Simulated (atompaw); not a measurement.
## Pseudopotential generation for gadolinium: PAW (atompaw), PBE, scalar-relativistic.

Input for atompaw 4.2.0.5:

```
Gd 64
GGA-PBE scalarrelativistic loggrid 2001 logderivrange -6 5 276
6 6 5 4 0 0
6 0 1.5
6 1 0.5
5 2 1
4 3 7
0 0 0
c
c
c
c
v
v
c
c
c
v
v
c
c
v
v
3
2.80 2.75 2.50 2.30
n
n
y
0.95
n
y
3.55
n
custom rrkj vanderbiltortho besselshape
4 1 troulliermartins
2.30
2.80
2.25
2.80
2.80
2.80
0.80
0.80
PWSCFOUT
UPFDX 0.0125d0 UPFXMIN -7.d0 UPFZMESH 64.d0
END
```

Command:

```bash
atompaw < Gd.input > Gd.log
```

Output (summary file):

```
[... start of the log left out ...]
         rc =    2.8058992876831548
        irc =         1506
   rc_shape =    2.7681719226397465
    rc_vloc =    2.5009229577240482
    rc_core =    2.3058230749002382
   Vloc: Norm-conserving Troullier-Martins with l= 4;e=   1.0000E+00
   Projector type: RRKJ pseudization + Vanderbilt ortho.
   Bessel compensation charge shape zeroed at   2.7682E+00

 Number of basis functions     8
 No.   n  nodes  l      Energy         Cp coeff         Occ
  1    5    4    0   -0.3704877E+01  0.3465150E+00  0.2000000E+01
  2    6    5    0   -0.3314002E+00  0.5542928E+01  0.1500000E+01
  3    5    3    1   -0.2052469E+01 -0.2604361E+01  0.6000000E+01
  4    6    4    1   -0.1204112E+00 -0.3811941E+01  0.5000000E+00
  5    5    2    2   -0.2246790E+00 -0.1280828E+02  0.1000000E+01
  6  999    3    2    0.9500000E+00 -0.1532256E+00  0.0000000E+00
  7    4    0    3   -0.6877464E+00 -0.1362534E+01  0.7000000E+01
  8  999    1    3    0.3550000E+01 -0.2474140E-02  0.0000000E+00

 Eigenvalues of overlap operator (in the basis of projectors):
    1       -1.36965454E-01
    2        6.37333099E-03
    3        7.25506944E-02
    4        3.31595800E-01
    5        1.58173981E+01
    6        2.41578377E+01
    7        3.48355926E+01
    8        6.06530139E+01

The overlap operator has at least one negative eigenvalue!
It might be not positive definite...
Program is stopping.
This probably means that your projectors are too similar
or that your PAW basis is incomplete.
Advice: try to change your input parameters (f.i. : reference energies).
```

The run stopped because the overlap operator built from these waves and projectors is not positive definite.

The run took about 16 s on one core of a shared server CPU.
